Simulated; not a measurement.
## What each rung costs, and what it gives

Saddle point of C₂H₈BNS, singlet (C₂H₈BNS ([CH3][N]([CH3])[BH][SH]) → BHS ([BH][S]) + C₂H₇N (CNC) (still joined by a long B–N bond); bonds formed: N2–H6; bonds broken: S5–H6; bonds weakened to dative contacts: B1–N2), PBE0-D4/def2-TZVP structure:

| atom | x (Å) | y (Å) | z (Å) |
| --- | --- | --- | --- |
| B1 | -0.7487 | 1.0468 | 0.8174 |
| N2 | 0.1912 | 0.1044 | 0.0654 |
| C3 | 0.2105 | -1.2614 | 0.5670 |
| C4 | 0.0908 | 0.1770 | -1.3845 |
| S5 | 0.3066 | 2.1958 | 1.5980 |
| H6 | 1.0059 | 1.0661 | 0.7237 |
| H7 | -1.9370 | 0.9229 | 0.8002 |
| H8 | 1.0345 | -1.8140 | 0.1080 |
| H9 | 0.3595 | -1.2497 | 1.6486 |
| H10 | -0.7267 | -1.7895 | 0.3499 |
| H11 | 0.1552 | 1.2198 | -1.7018 |
| H12 | 0.9142 | -0.3777 | -1.8420 |
| H13 | -0.8560 | -0.2407 | -1.7497 |

Barriers are electronic and count from the start structure reached by relaxing down the imaginary mode.

Basis: as named in each row; cores frozen in the correlated methods. B3LYP uses VWN-RPA correlation. Extrapolation: Hartree–Fock as exp(−7.88 √X), correlation as X^−2.97.

Times are rough, for one single point on 8 threads of a shared host (AMD EPYC 9R45).

The estimate by CCSD(T) at an estimated basis limit (MP2 extrapolated from triple and quadruple zeta, plus CCSD(T) − MP2 in triple zeta) is 175.2 kJ/mol.

| method | basis | time (s) | barrier (kJ/mol) | method less estimate |
| --- | --- | --- | --- | --- |
| HF | STO-3G | under 1 | 308.8 | 133.6 |
| PBE-D4 | STO-3G | under 1 | 179.4 | 4.2 |
| SPW92 | def2-SVP | under 1 | 138.2 | -37.0 |
| B3LYP-D4 | 6-31G | under 1 | 174.7 | -0.5 |
| PBE-D4 | def2-SVP | under 1 | 148.5 | -26.7 |
| PBE0-D4 | def2-SVP | under 1 | 163.6 | -11.6 |
| SPW92 | def2-TZVPP | under 1 | 146.3 | -28.8 |
| PBE-D4 | def2-TZVPP | under 1 | 155.1 | -20.1 |
| BLYP-D4 | def2-TZVPP | under 1 | 167.1 | -8.1 |
| wB97M-V | def2-SVP | under 1 | 171.6 | -3.6 |
| B3LYP-D4 | def2-TZVPP | under 1 | 178.7 | 3.6 |
| BHLYP-D4 | def2-TZVPP | under 1 | 197.2 | 22.0 |
| PBE0-D4 | def2-TZVPP | under 1 | 169.6 | -5.6 |
| CAM-B3LYP-D4 | def2-TZVPP | under 1 | 186.0 | 10.8 |
| r2SCAN-D4 | def2-TZVPP | 1 | 164.4 | -10.8 |
| r2SCAN0-D4 | def2-TZVPP | 1 | 175.0 | -0.2 |
| CCSD(T) | def2-SVP | 1 | 174.9 | -0.3 |
| RPA on PBE | def2-TZVPP | 1 | 172.9 | -2.3 |
| B2PLYP | def2-TZVPP | 2 | 177.5 | 2.4 |
| PBE-QIDH | def2-TZVPP | 2 | 175.2 | 0.0 |
| wB97X-V | def2-TZVPP | 2 | 182.9 | 7.8 |
| wB97M-V | def2-TZVPP | 2 | 179.1 | 3.9 |
| B97M-V | def2-TZVPP | 2 | 176.1 | 0.9 |
| MP2 | def2-QZVPP | 6 | 166.1 | -9.0 |
| CCSD(T) | def2-TZVPP | 32 | 176.7 | 1.5 |

All methods are single points on the PBE0-D4 structures.

No T1 diagnostic of these runs exceeds 0.016.

Labels in which every atom is bracketed show which atoms are joined, not bond orders.
